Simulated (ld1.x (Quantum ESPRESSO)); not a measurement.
# Building the ultrasoft potential for magnesium (PBE, non-relativistic).

Mg (Z = 12), ultrasoft, made with ld1.x (Quantum ESPRESSO) 7.5 (PBE, non-relativistic). Core [He], reference 2s2 2p6 3s2 3p0. Waves: 2s (bound): rcut 0.95, rcutus 1.15 bohr; 3s (bound): rcut 0.95, rcutus 1.15 bohr; 2p (bound): rcut 1.40, rcutus 1.50 bohr; 3p (bound, empty): rcut 1.40, rcutus 1.50 bohr; 3d channel at -0.15 Ry: rcut 1.05, rcutus 1.30 bohr. Local part: all-electron potential smoothed inside 1.35 bohr (lloc = -2). Core correction: none. Augmentation charge: PSQ, radius 0.70 bohr.

**Question.** Does the generator finish with these settings?

**Answer.** Yes, a potential is produced and its reference levels are reproduced.

**Question.** Estimate the cutoffs (Ry, on a coarse ladder) from which the occupation-weighted sum of valence levels, in a spherical-Bessel basis at the reference potential, stays within 10 and 1 mRy of its value at 400 Ry.

**Answer.** 55 Ry and 80 Ry.

**Question.** What does a ghost test show?

**Answer.** No extra level below or beside the all-electron valence levels (s, p, d, f tested).

**Question.** Is the overlap operator S = 1 + Σ q|β⟩⟨β| positive definite (Bessel basis up to 400 Ry)?

**Answer.** Yes: its lowest eigenvalue is 0.10 (p channel).

**Question.** Which valence shell sets the plane-wave cutoff?

**Answer.** 3s: its level needs 70 Ry to come within 1 mRy, against 45 Ry for 2s.

Test run stopped at test 1 of 7 (negative rho).

Timing: the run behind this took 0.84 s of wall time on one thread (processor not recorded).
